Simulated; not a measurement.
# Molecular dynamics of BrCl₂GaH₂

The input (input.yaml):

```yaml
crystal:
  periodic: [false, false, false]
  atoms:
    - { symbol: Ga, position_ang: [0.01478, -0.220015, 0.001985] }
    - { symbol: H, position_ang: [0.020677, 0.070237, 1.664707] }
    - { symbol: Cl, position_ang: [1.884692, 0.198729, -0.973968] }
    - { symbol: Cl, position_ang: [-1.886496, 0.117034, -0.944651] }
    - { symbol: Br, position_ang: [0.075507, -2.614379, 1.055307] }
    - { symbol: H, position_ang: [0.04704, -1.095307, 1.74262] }
basis:
  gaussian: { orbitals: def2-SVP }
hamiltonian:
  xc: pbe
md:
  timestep: 0.5
  n_steps: 200
  ensemble: nve
  temperature: 100.0
  initial_velocities: maxwell_boltzmann
  seed: 8908
```

Launched with:

```bash
$ dft run input.yaml --threads 4 --pin off --max-ram 5120MiB --backend cpu --events-out ev --progress --plain --runs-dir out
```

It starts at the highest image of a converged band, a first-order saddle point between two minima.

Output, in part (one step line in 7, the closing report, with atoms numbered from 0):

```
md step     0: t =     0.00 fs  T =   100.0 K  F+E_penalty+E_count = -147452.94245713 eV  E_kin = 0.051704 eV  conserved = -147452.89075313 eV  (26 SCF iters)
md step     7: t =     3.50 fs  T =    64.9 K  F+E_penalty+E_count = -147452.92425647 eV  E_kin = 0.033567 eV  conserved = -147452.89068954 eV  (31 SCF iters)
md step    14: t =     7.00 fs  T =    29.7 K  F+E_penalty+E_count = -147452.90601581 eV  E_kin = 0.015365 eV  conserved = -147452.89065058 eV  (22 SCF iters)
md step    21: t =    10.50 fs  T =    45.4 K  F+E_penalty+E_count = -147452.91419115 eV  E_kin = 0.023494 eV  conserved = -147452.89069762 eV  (32 SCF iters)
md step    28: t =    14.00 fs  T =    60.2 K  F+E_penalty+E_count = -147452.92181366 eV  E_kin = 0.031106 eV  conserved = -147452.89070765 eV  (30 SCF iters)
md step    35: t =    17.50 fs  T =    60.0 K  F+E_penalty+E_count = -147452.92169864 eV  E_kin = 0.031011 eV  conserved = -147452.89068735 eV  (30 SCF iters)
md step    42: t =    21.00 fs  T =    67.3 K  F+E_penalty+E_count = -147452.92547231 eV  E_kin = 0.034780 eV  conserved = -147452.89069187 eV  (30 SCF iters)
md step    49: t =    24.50 fs  T =    83.1 K  F+E_penalty+E_count = -147452.93363287 eV  E_kin = 0.042949 eV  conserved = -147452.89068364 eV  (29 SCF iters)
md step    56: t =    28.00 fs  T =   111.6 K  F+E_penalty+E_count = -147452.94837250 eV  E_kin = 0.057684 eV  conserved = -147452.89068823 eV  (27 SCF iters)
md step    63: t =    31.50 fs  T =   153.8 K  F+E_penalty+E_count = -147452.97018164 eV  E_kin = 0.079518 eV  conserved = -147452.89066345 eV  (27 SCF iters)
md step    70: t =    35.00 fs  T =   221.5 K  F+E_penalty+E_count = -147453.00526242 eV  E_kin = 0.114513 eV  conserved = -147452.89074923 eV  (27 SCF iters)
md step    77: t =    38.50 fs  T =   265.2 K  F+E_penalty+E_count = -147453.02771552 eV  E_kin = 0.137100 eV  conserved = -147452.89061573 eV  (26 SCF iters)
md step    84: t =    42.00 fs  T =   358.0 K  F+E_penalty+E_count = -147453.07590778 eV  E_kin = 0.185094 eV  conserved = -147452.89081415 eV  (25 SCF iters)
md step    91: t =    45.50 fs  T =   385.7 K  F+E_penalty+E_count = -147453.09003827 eV  E_kin = 0.199421 eV  conserved = -147452.89061681 eV  (25 SCF iters)
md step    98: t =    49.00 fs  T =   488.3 K  F+E_penalty+E_count = -147453.14331289 eV  E_kin = 0.252485 eV  conserved = -147452.89082772 eV  (24 SCF iters)
md step   105: t =    52.50 fs  T =   521.5 K  F+E_penalty+E_count = -147453.16029497 eV  E_kin = 0.269646 eV  conserved = -147452.89064870 eV  (24 SCF iters)
md step   112: t =    56.00 fs  T =   554.7 K  F+E_penalty+E_count = -147453.17756536 eV  E_kin = 0.286792 eV  conserved = -147452.89077303 eV  (25 SCF iters)
md step   119: t =    59.50 fs  T =   558.7 K  F+E_penalty+E_count = -147453.17955712 eV  E_kin = 0.288878 eV  conserved = -147452.89067879 eV  (24 SCF iters)
md step   126: t =    63.00 fs  T =   590.8 K  F+E_penalty+E_count = -147453.19623913 eV  E_kin = 0.305468 eV  conserved = -147452.89077125 eV  (25 SCF iters)
md step   133: t =    66.50 fs  T =   600.5 K  F+E_penalty+E_count = -147453.20120828 eV  E_kin = 0.310497 eV  conserved = -147452.89071140 eV  (24 SCF iters)
md step   140: t =    70.00 fs  T =   613.8 K  F+E_penalty+E_count = -147453.20807522 eV  E_kin = 0.317384 eV  conserved = -147452.89069109 eV  (25 SCF iters)
md step   147: t =    73.50 fs  T =   645.8 K  F+E_penalty+E_count = -147453.22462045 eV  E_kin = 0.333894 eV  conserved = -147452.89072683 eV  (25 SCF iters)
md step   154: t =    77.00 fs  T =   672.4 K  F+E_penalty+E_count = -147453.23834736 eV  E_kin = 0.347667 eV  conserved = -147452.89068021 eV  (25 SCF iters)
md step   161: t =    80.50 fs  T =   717.8 K  F+E_penalty+E_count = -147453.26191724 eV  E_kin = 0.371122 eV  conserved = -147452.89079520 eV  (25 SCF iters)
md step   168: t =    84.00 fs  T =   734.9 K  F+E_penalty+E_count = -147453.27059676 eV  E_kin = 0.379949 eV  conserved = -147452.89064759 eV  (25 SCF iters)
md step   175: t =    87.50 fs  T =   785.9 K  F+E_penalty+E_count = -147453.29714413 eV  E_kin = 0.406340 eV  conserved = -147452.89080446 eV  (25 SCF iters)
md step   182: t =    91.00 fs  T =   786.9 K  F+E_penalty+E_count = -147453.29747787 eV  E_kin = 0.406866 eV  conserved = -147452.89061141 eV  (25 SCF iters)
md step   189: t =    94.50 fs  T =   825.3 K  F+E_penalty+E_count = -147453.31756407 eV  E_kin = 0.426731 eV  conserved = -147452.89083339 eV  (25 SCF iters)
md step   196: t =    98.00 fs  T =   791.2 K  F+E_penalty+E_count = -147453.29968036 eV  E_kin = 0.409062 eV  conserved = -147452.89061793 eV  (25 SCF iters)
md step   200: t =   100.00 fs  T =   814.4 K  F+E_penalty+E_count = -147453.31187497 eV  E_kin = 0.421091 eV  conserved = -147452.89078393 eV  (26 SCF iters)
Total energy: -147453.31191390 eV, -5418.8092653912 hartree
Atom 0 at     0.015124     0.176609     0.118474 Å, force    -0.454364    -0.122586    -0.516452 eV/Å
Atom 1 at    -0.046965     0.709265     1.599818 Å, force     0.067313    -0.097139    -0.182393 eV/Å
Atom 2 at     1.810778     0.056352    -1.117664 Å, force    -0.201432     0.023482     0.269724 eV/Å
Atom 3 at    -1.829752    -0.014226    -1.111482 Å, force     0.598225     0.045678     0.479529 eV/Å
Atom 4 at     0.080350    -2.829076     1.082839 Å, force     0.052392     0.225898     0.346538 eV/Å
Atom 5 at     0.310861    -2.526271     2.488366 Å, force    -0.062134    -0.075333    -0.396946 eV/Å
Dipole moment:     0.097406    -0.277464     0.747281 e Å
```

All steps were run. The conserved energy stayed within 0.027 meV per atom of its start (net change -0.0052 meV per atom), so the integration is sound. The kinetic energy rose, since the run started high on the potential surface and went downhill. It ends in pieces (BrH + Cl2GaH), so much of that is their flight and rotation, not heat. A run of 0.1 ps of so small a system gives no equilibrium averages. The orbitals stay closed-shell, which can raise the energy where a bond breaks towards radicals; this wasn't checked here.

Between its relaxed ends the band would form H2–H6 and break Ga1–H2, Br5–H6. These pairs go: H2–H6 1.17 → 3.37 Å, Ga1–H2 1.69 → 1.58 Å, Br5–H6 1.67 → 1.46 Å. In the last frame they stand as before the step (other bonds may differ from the relaxed reactants and products). Also parted: Ga1–Br5 2.62 → 3.16 Å. It ends as BrH + Cl2GaH. Pairs count as bonded within 1.25 times the sum of covalent radii (0.12 Å more for H–H).

Last frame:

```xyz
6
Properties=species:S:1:pos:R:3
Ga 0.015 0.177 0.118
H -0.047 0.709 1.600
Cl 1.811 0.056 -1.118
Cl -1.830 -0.014 -1.111
Br 0.080 -2.829 1.083
H 0.311 -2.526 2.488
```

Run time: 100 s on 4 threads of Intel(R) Xeon(R) 6975P-C (Granite Rapids), on a shared host, peak memory 0.19 GiB.
